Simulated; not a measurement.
Results of a calculation; reference values are marked as such.
Numerical settings for neutral nobelium, [Rn] 5f14 7s2. Code: a radial shooting solver on a logarithmic mesh with Libxc functionals. Model: Dirac Kohn-Sham, LDA (Slater exchange, Perdew-Wang correlation), spin-unpolarised, spherical densities, point nucleus. The defaults (mesh step 0.008 in ln r, mesh end at 40 bohr or more with all orbitals vanishing there, Anderson mixing 0.5 over 9 steps, residual threshold near 1e-9 with the energy settled to 1e-9 hartree or 1e-11 of itself, here a cap of 100 iterations) give E = -36794.134 hartree and 7s1/2 at -4.365 eV in 17 iterations. Run on one thread of a shared host, so times are rough (Intel(R) Xeon(R) 6975P-C): 0.19 s of CPU time, 0.19 s wall, 17 iterations on 2728 mesh points. Changes against that run (0 stands for a change within the tolerance of the run):

setting,iterations,converged,E (mhartree),e(7s1/2) (meV),CPU (s)
mesh step in ln r 0.003,17,yes,0,0,0.51
mesh step in ln r 0.012,17,yes,0,0,0.14
mesh step in ln r 0.05,17,yes,+0.827,+0.0111,0.04
mesh end (bohr) 2,13,level above zero,+2.22e+04,+1.82e+05,0.14
mesh end (bohr) 3,14,level above zero,+3.04e+03,+3.86e+04,0.14
residual threshold 1e-13,25,yes,0,0,0.24
residual threshold 0.01,11,yes,0,-0.959,0.15
mixing 1.5,22,yes,0,0,0.28
"linear mixing, mixing 0.8",100,no,+1.03e+05,-9.56e+03,2.5
"linear mixing, mixing 0.5",67,yes,0,0,0.61
mixing history 2,23,yes,0,0,0.25
iteration cap 5,5,no,+17.1,-181,0.08

Settled on a wrong energy, with an occupied level pushed above zero by the early mesh end: mesh end (bohr) 2 (+22.2 hartree); mesh end (bohr) 3 (+3.04 hartree). Apart from these: no run marked as converged misses the energy by more than 1 mhartree. A mesh that ends early acts as a hard wall.
